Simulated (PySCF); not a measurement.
Isomers of C6H10O3S, one GFN2-xTB conformer each. Single-point energies are computed at PBE0/pcSseg-1 (PySCF, gas phase, no added dispersion term), electronic only.

Question: Rank them by PBE0/pcSseg-1 energy, lowest first (kcal/mol).
A. `[CH2:1]=[CH:2][C@@H:3]1[CH2:4][C@H:5]([O:6][CH3:7])[S:8]1(=[O:9])=[O:10]` with C1–C2–C3–C4 -145°, C4–C5–O6–C7 -171°, C2–C3–C4–C5 -132°, C3–C4–C5–O6 133°, C4–C5–S8–O9 -123°, C2–C3–S8–C5 132°
B. `[CH3:1][C@@H:2]1[C@H:3]2[CH2:4][C@:5]1([S:6](=[O:7])(=[O:8])[OH:9])[CH2:10]2` with C4–C5–S6–O7 -66°, C5–S6–O9–H 113°
C. `[O:1]=[S:2](=[O:3])([OH:4])[C@H:5]1[C@@H:6]2[CH2:7][CH2:8][C@H:9]1[CH2:10]2` with O1–S2–O4–H -126°, O1–S2–C5–C6 -93°

Answer: C (0.0), A (16.1), B (21.3).

GFN2-xTB itself gives, in the same order: 0.0, 36.6, 33.4. Both levels put the same isomer lowest; measured from each level's own lowest isomer, the values differ by up to 20.5 kcal/mol (C=C[C@@H]1C[C@H](OC)S1(=O)=O: 36.6 against 16.1).

Q: Which frontier levels, dipoles and rotational constants go with these structures?

A: 
```json
{"SMILES": "O=S(=O)(O)[C@H]1[C@@H]2CC[C@H]1C2", "HOMO (eV, PBE0/pcSseg-1)": "-8.73", "LUMO (eV)": "0.65", "dipole (D)": "4.06", "A, B, C (MHz)": "2579, 881.6, 858.7"}
{"SMILES": "C=C[C@@H]1C[C@H](OC)S1(=O)=O", "HOMO (eV, PBE0/pcSseg-1)": "-7.26", "LUMO (eV)": "-0.63", "dipole (D)": "3.71", "A, B, C (MHz)": "2074, 847.0, 731.6"}
{"SMILES": "C[C@@H]1[C@H]2C[C@]1(S(=O)(=O)O)C2", "HOMO (eV, PBE0/pcSseg-1)": "-8.53", "LUMO (eV)": "0.78", "dipole (D)": "4.36", "A, B, C (MHz)": "1947, 1029, 897.8"}
```

Cost: 3 timed runs behind this (PBE0/pcSseg-1 NMR shielding; inputs of 20 atoms) needed 49 to 52 s of wall time each, on one thread of Arm Neoverse V1 (where recorded). Some hosts were shared with other jobs.
